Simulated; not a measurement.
The gradient vanishes at this geometry of CH5FSi2 (point group C1).

```xyz
9

Si    -0.9727     1.4043     0.2140
Si     0.9490    -0.2086    -0.2908
F     -1.3234    -1.4178     0.7275
C     -0.8933    -0.5225    -0.2682
H     -0.5775     1.0590     1.6560
H      1.6896    -0.1593    -1.5847
H      0.7715     1.3949    -0.0792
H      1.7338    -0.7641     0.8416
H     -1.3772    -0.7858    -1.2162
```
Charge 0, spin multiplicity 1.

Q: Minimum or saddle, according to PBE/def2-TZVP, restricted?

A: Minimum. Modes (cm⁻¹): 170, 244, 295, 352, 474, 525 (the lowest ones). Another start of this set ends 2.53 eV lower at this level (F[SiH2]C=[SiH2]; C1).
